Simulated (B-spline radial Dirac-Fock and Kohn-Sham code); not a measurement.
Ra⁵⁸⁺: scattering cross sections and density moments

System: Ra⁵⁸⁺, [Ar] 3d10 4s2.

Input file task.json (cfg lists n, l and occupation; rrms is the nuclear radius in fm):

```json
{"items": [{
  "Z": 88,
  "q": 58,
  "cfg": [[1, 0, 2], [2, 0, 2], [2, 1, 6], [3, 0, 2], [3, 1, 6], [3, 2, 10], [4, 0, 2]],
  "A": 226,
  "rrms": 5.7211,
  "do": ["scatter"],
  "s": [0.0, 0.09, 0.11, 0.13, 0.16, 0.19, 0.22, 0.26, 0.31, 0.37, 0.45, 0.53, 0.63, 0.75, 0.89, 1.06, 1.27, 1.51, 1.79, 2.14, 2.54, 3.03, 3.6],
  "pz": [0, 0.1, 0.2, 0.3, 0.4, 0.5, 0.6, 0.8, 1.0, 1.2, 1.4, 1.6, 1.8, 2.0, 2.5, 3.0, 4.0, 5.0, 7.0, 10.0, 15.0, 20.0, 30.0, 40.0, 60.0, 100.0],
  "hv_scatter": [1000, 5000, 17479.3, 20000, 30000, 100000, 500000, 1000000]
}]}
```

Launch: `python xray_run.py task.json out`

The computed values come from a radial finite-basis atomic code: configuration-average Dirac-Fock orbitals.

```
Sum of ⟨r⟩                          : 3.752 bohr
Sum of ⟨r²⟩                         : 0.6991 bohr²
Sum of ⟨1/r⟩                        : 599.11 per bohr
Langevin diamagnetic susceptibility : -0.554 × 10⁻⁶ cm³/mol
Lamb shielding (α²/3)Σ⟨1/r⟩         : 10630 ppm
```

Coherent scattering is the Thomson cross section weighted by f₀², without anomalous dispersion; incoherent scattering is Klein-Nishina weighted by S. The Lamb formula is the non-relativistic shielding expression. Electron correlation is left out. A dash stands where the photon energy is too low for the impulse approximation behind that column.

```tsv
hν (keV)	coherent (b)	incoherent (b)	incoherent per electron (b)
1	598.1	–	–
5	582.4	–	–
17.4793	446.5	2.359	0.0786
20	414.2	2.801	0.0934
30	300.8	4.419	0.147
100	60.85	9.384	0.313
500	3.705	8.082	0.269
1000	0.9892	6.153	0.205
```

Incoherent scattering overtakes coherent scattering between 100 and 500 keV.
